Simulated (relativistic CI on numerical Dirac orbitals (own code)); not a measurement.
Method of calculation: Dirac-Coulomb-Breit CI, separate exchange-only KLI orbitals for each configuration, a model potential for QED, unscaled Slater integrals (own radial code, finite nucleus).

The strongest absorption lines from the ground level of an ion, among the configurations computed and to levels below about 461 eV (vacuum wavelength in Å, gf): 35.975 (1.9), 47.696 (6.7), 48.168 (2.9), 50.818 (2.9), 65.135 (5.7), 66.782 (3.1), 76.464 (3.5), 78.331 (2.2).

(1) Which ion is it?
A. Fm31+
B. Sg37+
C. Lr34+
D. Bk28+

Results:

(1) A. Fm31+ has 69 electrons and the ground level 5s2.5p6.5d 2D_3/2; the strongest line goes to 5s2.5p5.5d2 2D°_3/2. The pattern of lines fixes the number of electrons, and along that sequence the line energies rise steadily with the charge (about as its square where n changes within one kind of shell, about linearly where n is kept but much faster in heavy ions where fine structure, which grows about as Z⁴, sets the gap, and irregularly where shells cross), which fixes Z. Configurations outside the model, such as inner-shell arrays, can give stronger lines. At this charge energies of transitions that change n are usually good to better than 1 %, and those within a shell (Δn = 0) to a few per cent.

LS names give the leading component of a level, which can be under half, so a name can repeat, a term be missing and a line seem to break the LS rules.

Timing: the calculation behind this took 3.3 s of wall time on one thread of Arm Neoverse N1. The host was shared, so the time is rough.
